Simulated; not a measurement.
All-electron atom: Es II in [Rn] 5f11 7s1.

All-electron calculation, scalar-relativistic Kohn-Sham, LDA (Slater exchange, Perdew-Zunger correlation), spin-polarised, spherical densities, finite nucleus; open shells are filled with parallel spins first (spin-orbit coupling, left out, can overturn this in heavy ions); Fermi nuclear charge, rms radius 5.85 fm (estimated from 0.836 A^(1/3) + 0.57 fm). Program: a radial shooting solver on a logarithmic mesh with Libxc functionals.

Energy parts (Ry):
total: -67556.2058
kinetic: 82063.4884
electron-nucleus: -173424.8796
Hartree: 24852.9898
exchange-correlation: -1047.8044

Orbitals (lengths in bohr, moments of r in powers of bohr; <r^-3> diverges for s and p1/2; r(90%) holds 90 % of the orbital's charge):
1s up: occ. 1; eigenvalue (Ry) -10208.51; <r^4> 1.315e-07; r(90%) 0.0228; <r^2> 0.0002116
1s down: occ. 1; eigenvalue (Ry) -10208.51; <r^4> 1.315e-07; r(90%) 0.0228; <r^2> 0.0002116
2s up: occ. 1; eigenvalue (Ry) -1965.105; <r^4> 0.00001732; r(90%) 0.0803; <r^2> 0.003129
2s down: occ. 1; eigenvalue (Ry) -1965.103; <r^4> 0.00001732; r(90%) 0.0803; <r^2> 0.003129
2p up: occ. 3; eigenvalue (Ry) -1587.949; <r^4> 0.00001708; r(90%) 0.0799; <r^-3> 65280; <r^2> 0.002918
2p down: occ. 3; eigenvalue (Ry) -1587.947; <r^4> 0.00001708; r(90%) 0.0799; <r^-3> 65280; <r^2> 0.002918
3s up: occ. 1; eigenvalue (Ry) -507.8912; <r^4> 0.0006091; r(90%) 0.195; <r^2> 0.02008
3s down: occ. 1; eigenvalue (Ry) -507.8626; <r^4> 0.0006091; r(90%) 0.195; <r^2> 0.02007
3p up: occ. 3; eigenvalue (Ry) -404.9407; <r^4> 0.0007711; r(90%) 0.207; <r^-3> 16300; <r^2> 0.02220
3p down: occ. 3; eigenvalue (Ry) -404.9107; <r^4> 0.0007711; r(90%) 0.207; <r^-3> 16300; <r^2> 0.02220
3d up: occ. 5; eigenvalue (Ry) -325.2817; <r^4> 0.0006018; r(90%) 0.195; <r^-3> 1685; <r^2> 0.01861
3d down: occ. 5; eigenvalue (Ry) -325.2571; <r^4> 0.0006017; r(90%) 0.195; <r^-3> 1685; <r^2> 0.01861
4s up: occ. 1; eigenvalue (Ry) -134.9997; <r^4> 0.01187; r(90%) 0.406; <r^2> 0.09120
4s down: occ. 1; eigenvalue (Ry) -134.9784; <r^4> 0.01186; r(90%) 0.406; <r^2> 0.09120
4p up: occ. 3; eigenvalue (Ry) -101.4612; <r^4> 0.01715; r(90%) 0.446; <r^-3> 4456; <r^2> 0.1087
4p down: occ. 3; eigenvalue (Ry) -101.4413; <r^4> 0.01714; r(90%) 0.446; <r^-3> 4456; <r^2> 0.1087
4d up: occ. 5; eigenvalue (Ry) -71.14873; <r^4> 0.02109; r(90%) 0.472; <r^-3> 425.9; <r^2> 0.1176
4d down: occ. 5; eigenvalue (Ry) -71.12684; <r^4> 0.02107; r(90%) 0.472; <r^-3> 425.9; <r^2> 0.1176
4f up: occ. 7; eigenvalue (Ry) -40.27519; <r^4> 0.02167; r(90%) 0.476; <r^-3> 98.00; <r^2> 0.1118
4f down: occ. 7; eigenvalue (Ry) -40.24508; <r^4> 0.02163; r(90%) 0.476; <r^-3> 98.00; <r^2> 0.1117
5s up: occ. 1; eigenvalue (Ry) -31.29878; <r^4> 0.1944; r(90%) 0.814; <r^2> 0.3732
5s down: occ. 1; eigenvalue (Ry) -31.21117; <r^4> 0.1938; r(90%) 0.813; <r^2> 0.3726
5p up: occ. 3; eigenvalue (Ry) -20.54479; <r^4> 0.3299; r(90%) 0.930; <r^-3> 1147; <r^2> 0.4815
5p down: occ. 3; eigenvalue (Ry) -20.43741; <r^4> 0.3288; r(90%) 0.930; <r^-3> 1150; <r^2> 0.4807
5d up: occ. 5; eigenvalue (Ry) -10.21751; <r^4> 0.6415; r(90%) 1.10; <r^-3> 91.58; <r^2> 0.6528
5d down: occ. 5; eigenvalue (Ry) -10.09579; <r^4> 0.6408; r(90%) 1.10; <r^-3> 91.87; <r^2> 0.6521
6s up: occ. 1; eigenvalue (Ry) -4.82592; <r^4> 4.790; r(90%) 1.82; <r^2> 1.818
6s down: occ. 1; eigenvalue (Ry) -4.71929; <r^4> 4.861; r(90%) 1.82; <r^2> 1.831
6p up: occ. 3; eigenvalue (Ry) -2.35603; <r^4> 13.75; r(90%) 2.37; <r^-3> 169.0; <r^2> 2.992
6p down: occ. 3; eigenvalue (Ry) -2.27410; <r^4> 13.99; r(90%) 2.38; <r^-3> 166.1; <r^2> 3.018
5f up: occ. 7; eigenvalue (Ry) -0.89563; <r^4> 6.512; r(90%) 1.86; <r^-3> 10.54; <r^2> 1.646
5f down: occ. 4; eigenvalue (Ry) -0.77951; <r^4> 7.128; r(90%) 1.90; <r^-3> 10.42; <r^2> 1.697
7s up: occ. 1; eigenvalue (Ry) -0.74128; <r^4> 271.2; r(90%) 5.02; <r^2> 13.50
7s down: occ. 0; eigenvalue (Ry) -0.67738; <r^4> 294.9; r(90%) 5.13; <r^2> 13.95

The highest occupied level is 7s up at -10.086 eV. The density falls to 0.001 e/bohr^3 at r = 4.36 bohr. Summed over all electrons, <r^2> = 67.61 bohr^2, which gives a Langevin (diamagnetic) susceptibility term of -53.5 x 10^-6 cm^3/mol. The spin density at the nucleus is 301.3 e/bohr^3 (1s 0.9, 2s -2.4, 3s -10.8, 4s 7.7, 5s -37.8, 6s 31.1, 7s 312.6). The electron density at the nucleus is 1.25e+07 e/bohr^3 (large components only). For comparison, the ionisation energy in NIST's Atomic Spectra Database is 12.2 eV (semi-empirical). In exact Kohn-Sham theory the highest level is minus the ionisation energy, but local and semilocal functionals leave it too shallow, through self-interaction and a potential that decays too fast; potentials with the right tail come closer. Spin moment in Bohr magnetons: 4.

The calculation behind this took 0.45 s (wall time) on one thread of Arm Neoverse N1. The host was shared, so the time is rough.
